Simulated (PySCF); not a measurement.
**Identify the compound**

The spectra below were simulated for a compound C$_{3}$H$_{10}$BN.

$^{1}$H NMR (400 MHz, computed): δ 7.03 (dd, J = 21.6, 15.1 Hz, 1H), 5.21 (dd, J = 15.1, 2.4 Hz, 1H), 4.47 (dd, J = 21.6, 2.4 Hz, 1H), 2.68 (br s, 2H), 2.64 (s, 3H), 2.55 (br, 2H).

$^{13}$C{$^{1}$H} NMR (computed): δ 166.0 (CH), 112.5 (CH2), 33.1 (CH3).

Level of theory: geometry: PBE0-D3(BJ)/def2-SVP, shielding tensors at PBE0/pcSseg-1 (GIAO), B3LYP/pcJ-1 coupling constants (spin–dipole term only in couplings to heteroatoms), in PySCF 2.14.0 with density-fitted response routines (one conformer, no relativistic terms, one averaged value for each set of equivalent atoms, no solvent model).

References, each an isolated molecule treated in the same way: TMS for $^{1}$H (31.27 ppm) and $^{13}$C (184.41 ppm).

**Question.** Choose the structure that fits.
A. [BH3-][NH2+]CC=C
B. C=C[BH2-][NH2+]C
C. BNC(C)C

**Answer.** B. 

3 carbon signals for 3 carbons: no two carbons are equivalent. Carbon types of the structure: 1 × CH, 1 × CH2, 1 × CH3, leaving 4 H on heteroatoms. δC 166.0: alkene CH. δC 112.5: terminal =CH2 carbon; the olefinic region. δC 33.1: methyl carbon bonded to N; pulled downfield by the heteroatom. δH 7.03: hydrogen on an alkene CH; attached to an sp2 carbon and in the plane of the double bond. δH 2.68: hydrogen on a donor nitrogen of a Lewis adduct; exchangeable; this is the value without hydrogen bonding to other molecules. The protons at 4.47 and 7.03 share a coupling of 21.6 Hz (vicinal, trans across C=C). The protons at 5.21 and 7.03 share a coupling of 15.1 Hz (vicinal, cis across C=C). The protons at 7.03 and 2.55 share a coupling of 3.0 Hz (vicinal).

The others: [BH3-][NH2+]CC=C has carbons computed at 145.1, 117.7, 52.3, with a different DEPT pattern; BNC(C)C would give 2 carbon signals, not 3.

OH/NH shifts are gas-phase values; hydrogen bonding in solution moves them, usually downfield. Hydrogens on boron are broadened and split by $^{11}$B (spin 3/2, 80 %) and 10B (spin 3). A carbon bonded to boron is broadened by the quadrupolar boron nucleus and is often missing from a measured spectrum. Multiplet labels drop couplings under 1 Hz and merge nearly equal ones. Unscaled 3J(H,H) at this level run about 10 % above measured values. Shifts are as computed. Against solution values, carbons near 30 ppm lie about +2 ppm off and those near 130 ppm about +5 ppm. Of 1313 compounds with measured shifts, 239 miss one by over three times the rms of a fit or turn the order of signals round; such compounds aren't used in these exercises. Couplings to exchangeable protons are dropped. Chain 3J(H,H) values assume equally populated staggered rotamers: (2 J gauche + J anti)/3.

Wall-clock times with 15 atoms in the input: PBE0/pcSseg-1 NMR shielding (3 runs), 8.8 to 16 s each; B3LYP/pcJ-1 indirect spin-spin coupling, 27 s. They ran on one thread of Arm Neoverse V2. This isn't a like-for-like benchmark. The hosts were shared with other jobs.
